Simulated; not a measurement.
Neutral praseodymium, configuration [Kr] 4d10 4f4 5s1 5p6 6s2 (not the ground configuration).

Method: Dirac Kohn-Sham, LDA (Slater exchange, Perdew-Wang correlation), spin-unpolarised, spherical densities, point nucleus; open shells fill j = l - 1/2 first; computed with a radial shooting solver on a logarithmic mesh with Libxc functionals.

Energy parts (eV):
part                      energy
total                 -251283.62
kinetic                270227.56
electron-nucleus      -613460.91
Hartree                 97662.76
exchange-correlation    -5713.04

Orbitals (lengths in bohr, moments of r in powers of bohr; <r^-3> diverges for s and p1/2; r(90%) holds 90 % of the orbital's charge):
orbital  occ.  eigenvalue (eV)    <1/r>  r(90%)  <r^-3>      <r>
1s1/2       2        -41736.78    64.65  0.0435       -  0.02411
2s1/2       2        -6711.163    15.27   0.159       -   0.1026
2p1/2       2        -6345.407    15.26   0.142       -  0.08608
2p3/2       4        -5863.704    13.77   0.150    7505  0.09238
3s1/2       2        -1445.166    5.519   0.400       -   0.2723
3p1/2       2        -1289.303    5.437   0.394       -   0.2619
3p3/2       4        -1193.891    5.063   0.411    1527   0.2742
3d3/2       4        -920.9969    4.934   0.384   252.0   0.2453
3d5/2       6        -900.4029    4.839   0.389   228.3   0.2492
4s1/2       2        -285.1862    2.289   0.897       -   0.6237
4p1/2       2        -226.9318    2.184   0.935       -   0.6416
4p3/2       4        -206.3587    2.058   0.976   329.9   0.6701
4d3/2       4        -110.6433    1.834    1.09   44.90   0.7250
4d5/2       6        -107.0531    1.803    1.11   40.22   0.7354
5s1/2       1         -39.1467   0.8790    2.18       -    1.513
5p1/2       2         -23.6869   0.7689    2.51       -    1.713
5p3/2       4         -20.8923   0.7242    2.65   44.28    1.806
6s1/2       2          -3.6870   0.2866    6.48       -    4.399
5d3/2       0          -2.4811   0.4198    5.16   2.193    3.170
5d5/2       0          -2.3118   0.4083    5.31   1.900    3.259
6p1/2       0          -1.4578   0.2150    8.68       -    5.813
6p3/2       0          -1.2741   0.2037    9.13   2.922    6.122
4f5/2       4          -0.7322    1.132    2.39   3.988    1.300
4f7/2       0          -0.4208    1.110    2.49   3.816    1.350
7s1/2       0          -0.1064  0.09054    23.1       -    14.60

The highest occupied level is 4f5/2 at -0.732 eV. The configuration is held as typed, so some empty levels lie below it. The density falls to 0.001 e/bohr^3 at r = 5.39 bohr. Summed over all electrons, <r^2> = 90.05 bohr^2, which gives a Langevin (diamagnetic) susceptibility term of -71.3 x 10^-6 cm^3/mol.

Run time: the calculation behind this needed 0.21 s of wall time on one thread (processor not recorded).
